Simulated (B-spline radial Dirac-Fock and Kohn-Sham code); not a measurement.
## Binding energies of Db²⁺

System: dubnium as Db²⁺ in the configuration [Rn] 5f14 6d2 7s1 (predicted ground configuration); nuclear rms radius 5.9599 fm (A = 268).

Model: Dirac-Fock (average of configuration) total-energy differences with a finite nucleus, the Breit interaction including its frequency dependence, and self-energy and vacuum-polarisation corrections. Program: a radial B-spline solver. Correlation energy is missing from these numbers. Energies are counted from the vacuum level. Subshells whose hole state is unreliable or did not converge are left out.

All terms are in eV, carry their sign (relaxation lowers the binding energy) and add up to the binding energy; ⟨r⟩ is the mean radius of the orbital in the initial state.

```
subshell  −ε (Koopmans)  relaxation    Breit      QED  binding energy  ⟨r⟩ (bohr)
       K       162056.9     -121.43  -771.59  -414.28        160749.6       0.011
      L1        32161.8      -73.11  -103.42   -75.22         31910.0       0.045
      L2        31155.4      -80.21  -172.04   -11.73         30891.5       0.036
      L3        23577.7      -70.64   -80.36   -10.94         23415.8       0.048
      M1         8563.4      -43.16   -21.75   -17.43          8481.1       0.119
      M2         8097.1      -45.21   -36.32    -3.25          8012.3       0.111
      M3         6277.7      -39.92   -15.88    -3.15          6218.8       0.133
      M4         5563.7      -44.24   -15.15     1.04          5505.4       0.114
      M5         5231.0      -42.65   -10.09     0.28          5178.5       0.120
      N1         2413.2      -22.29    -5.44    -4.85          2380.6       0.257
      N2         2192.0      -22.66    -9.20    -0.79          2159.4       0.253
      N3         1682.2      -19.84    -3.40    -0.81          1658.1       0.293
      N4         1337.8      -20.44    -2.84     0.32          1314.8       0.285
      N5         1249.8      -19.67    -1.56     0.12          1228.6       0.297
      N6          796.8      -21.09    -0.41     0.34           775.6       0.277
      N7          771.9      -20.67     0.17     0.25           751.7       0.283
      O1          611.3      -10.31    -1.36    -1.33           598.3       0.520
      O2          515.2       -9.98    -2.25    -0.18           502.8       0.533
      O3          378.9       -8.21    -0.67    -0.18           369.9       0.613
      O4          237.3       -7.41    -0.43     0.10           229.5       0.663
      O5          216.8       -6.93    -0.14     0.05           209.8       0.690
      O6          53.54       -4.96     0.11     0.07           48.76       0.877
      O7          49.98       -4.71     0.19     0.06           45.52       0.903
      P2          82.37       -2.36    -0.39    -0.03           79.61       1.223
      P3          57.18       -1.51    -0.07    -0.02           55.58       1.475
    P4,5          22.98       -0.54     0.00     0.02           22.46       2.200
      Q1          23.20       -0.19    -0.03    -0.04           22.94       2.852
```

For the deepest level, K (1s), the Breit terms make up -0.480 % of the binding energy, QED -0.258 % and orbital relaxation -0.076 %.

Going to the tabulated ground configuration of the next ion removes an electron from Q1 (7s), computed at 22.94 eV. NIST lists 23.1 ± 1.6 eV as the ionisation energy of this species (theoretical), +0.16 eV from the computed value, within the stated uncertainty.
